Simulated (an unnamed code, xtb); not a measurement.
**CHClFGe+: which of two structures lies lower**

We compare X, a singlet given by its coordinates, with Y, a singlet given by its coordinates. Both are isolated ions in the gas phase, relaxed with PBE-D3(BJ)/def2-SVP.

X (Å):

```xyz
5

C    -1.3419   -1.3791   -0.1509
Cl   -3.2503   -1.2187    0.5010
F    -1.3118   -1.8965   -1.3517
Ge   -1.6363   -2.6290    1.4563
H    -0.9860   -0.3259   -0.1147
```

Close contacts (Å): C1–Cl2 2.02, C1–F3 1.31, C1–Ge4 2.06, Cl2–Ge4 2.35, C1–H5 1.11.

Y (Å):

```
atom    x (Å)    y (Å)    z (Å)
   C  -0.0456  -0.0371   0.0812
  Cl   1.1145  -0.3826   1.1967
   F  -2.0184  -0.7836   0.6664
  Ge  -1.8141   1.0193   0.5366
   H   0.0094  -0.6798  -0.8277
```

Close contacts (Å): C1–Cl2 1.65, C1–Ge4 2.11, F3–Ge4 1.82, C1–H5 1.11.

Task: Estimate E(Y) − E(X) at the level CCSD(T)/def2-TZVP.

Result: Calculated at CCSD(T)/def2-TZVP: E(Y) − E(X) = +30.5 kJ/mol, so structure X lies lower.

The same difference at several levels:

```json
{"level": "PBE-D3(BJ)/def2-SVP", "geometry": "PBE-D3(BJ)/def2-SVP", "E(Y) − E(X) (kJ/mol)": "+46.4", "departure from the last row (kJ/mol)": "+15.9", "job, with rough time for the two": "optimisation, 63 s"}
{"level": "HF/def2-TZVP", "geometry": "PBE-D3(BJ)/def2-SVP", "E(Y) − E(X) (kJ/mol)": "+19.5", "departure from the last row (kJ/mol)": "−11.0", "job, with rough time for the two": "part of the CCSD(T) run"}
{"level": "MP2/def2-TZVP", "geometry": "PBE-D3(BJ)/def2-SVP", "E(Y) − E(X) (kJ/mol)": "+38.4", "departure from the last row (kJ/mol)": "+7.9", "job, with rough time for the two": "part of the CCSD(T) run"}
{"level": "CCSD(T)/def2-TZVP", "geometry": "PBE-D3(BJ)/def2-SVP", "E(Y) − E(X) (kJ/mol)": "+30.5", "departure from the last row (kJ/mol)": "", "job, with rough time for the two": "single point, 1.9 min"}
```

The levels shown agree on the order. The largest departure from CCSD(T)/def2-TZVP is that of PBE-D3(BJ)/def2-SVP, 15.9 kJ/mol. Levels run at GFN2-xTB geometries aren't shown.

With harmonic frequencies from PBE-D3(BJ)/def2-SVP (ideal gas, rigid rotor, one conformer each, 298.15 K, 1 atm): on the last row, ΔE + ΔZPE = +25.6, ΔH = +26.9, ΔG = +23.0 kJ/mol.

The T1 diagnostic of structure Y is large, so the coupled-cluster value is less sure. The correlated steps freeze 16 core orbitals; the filled d shell of Ge is correlated, in a basis made for valence electrons. Run with the unnamed code; the last row on 1 thread of Intel(R) Xeon(R) Platinum 8259CL CPU @ 2.50GHz (Skylake/Cascade Lake) on a shared host.

Timing: 12 timed runs behind this (inputs of 5 atoms), on one thread of Intel Xeon Platinum 8259CL (Skylake/Cascade Lake). The machines were shared, so the times are rough. The unnamed code was a development build.
